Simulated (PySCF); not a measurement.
C4H10O, charge +1, doublet, geometry from GFN2-xTB (a state made from the parent by changing its charge; the spin is typed, not shown lowest). Base run: DF-PBE0/6-31G in PySCF.

Input for PySCF:
```python
from pyscf import gto, scf, dft

mol = gto.M(
    atom='''
C     2.40383578    0.23128589    0.02104572
C     0.99932557    0.78655491    0.14002323
O     0.05153369   -0.16931873   -0.17274142
C    -1.17772207   -0.20041657    0.45796359
C    -2.26720493   -0.68019929   -0.47903368
H     2.57443051   -0.49999618    0.81328356
H     2.54801622   -0.28661578   -0.92641979
H     3.13315995    1.03104275    0.10402418
H     0.80119043    1.27136125    1.10969490
H     0.91407307    1.59500987   -0.61973010
H    -1.41737427    0.75316825    0.95575942
H    -1.10938635   -0.95328986    1.27442215
H    -3.18553412   -0.85896250    0.07153458
H    -1.97530461   -1.59508166   -0.99331520
H    -2.44494642    0.07456413   -1.24731551
''',
    basis='6-31g',
    charge=1,
    spin=1,
    verbose=4,
)

mf = dft.UKS(mol)
mf.xc = 'pbe0'
mf = mf.density_fit(auxbasis='def2-universal-jkfit')
mf.kernel()
```

The base run was repeated with changes; each row names its change, and settings that it needs were set with it.

```
change                 basis functions      E (Eh)   HOMO (eV)  core-seconds (rough)
---------------------  ---------------  ----------  ----------  --------------------
base                                65  -232.97146      -14.74                    10
basis = STO-3G                      35  -230.22270      -14.23                     6
basis = 3-21G                       65  -231.77054      -14.71                    10
basis = LANL2DZ                     65  -233.00534      -14.77                    10
basis = 6-31+G*             (withheld)  (withheld)      -14.76                    20
basis = pcseg-1                    120  -232.98833      -14.80                    20
basis = pc-1                       120  -232.99138      -14.80                    20
basis = def2-SVP                   120  (withheld)      -14.76                    20
basis = 6-31G**                    120  -233.05193      -14.67                    20
basis = cc-pVDZ                    120  (withheld)      -14.67                    20
basis = 6-311+G(2d,p)              195  -233.10830      -14.72                    30
basis = aug-cc-pVDZ         (withheld)  (withheld)  (withheld)                    40
basis = def2-TZVP                  215  -233.12742      -14.72                    40
```

Q: What belongs in the gaps?

A: 
- basis = 6-31+G*, basis functions: 110
- basis = 6-31+G*, E (Eh): -233.04078
- basis = def2-SVP, E (Eh): -232.86997
- basis = cc-pVDZ, E (Eh): -233.05213
- basis = aug-cc-pVDZ, basis functions: 205
- basis = aug-cc-pVDZ, E (Eh): -233.06583
- basis = aug-cc-pVDZ, HOMO (eV): -14.68

Totals compare only among sets that treat the same electrons; sets with core potentials leave the core out.

Open shells are given as the SCF converged; they aren't shown to be the lowest states, and a large step between rows can be another state.
